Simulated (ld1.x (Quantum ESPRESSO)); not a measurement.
# BLYP ultrasoft dataset for Mn, scalar-relativistic all-electron reference.

ld1.x (Quantum ESPRESSO) 7.5 input, shortened:

```
&input
   title='Mn', zed=25., rel=1, dft='BLYP', iswitch=3,
   config='[Ar] 3d5 4s0 4p0'
 /
 &inputp
   pseudotype=3, tm=.true., lloc=-1, rcloc=2.40,
   nlcc=.false.,
   which_augfun='PSQ', rmatch_augfun_nc=.true.
 /
6
4S  1  0   0.00   0.00  1.80  1.90  0.0
4S  1  0   0.00  -0.55  1.80  1.90  0.0
4P  2  1   0.00   0.00  2.30  2.55  0.0
4P  2  1   0.00   2.00  2.30  2.55  0.0
3D  3  2   5.00   0.00  1.45  2.00  0.0
3D  3  2   0.00   0.45  1.45  2.00  0.0
 &test
   configts(1)='3d5 4s0 4p0'
 /
```

(1) Is the overlap operator S = 1 + Σ q|β⟩⟨β| positive definite (Bessel basis up to 400 Ry)?

Results:

(1) No: its lowest eigenvalue is -0.005, in the s channel, so the generalised eigenproblem breaks down once the basis is large enough.

Its largest configuration-test error is -894 meV (3d3 4s0 4p0). Test run stopped at test 5 of 7 (negative rho).

The ghost test of this file was not conclusive. Its overlap operator is not positive definite in a basis up to 400 Ry (lowest eigenvalue s -0.0047), so the file is unfit for use: the generalised eigenproblem breaks down once the basis is large enough, and its test numbers describe a broken file.

Time and hardware: the calculation behind this took 1.9 s of wall time on one thread (processor not recorded).
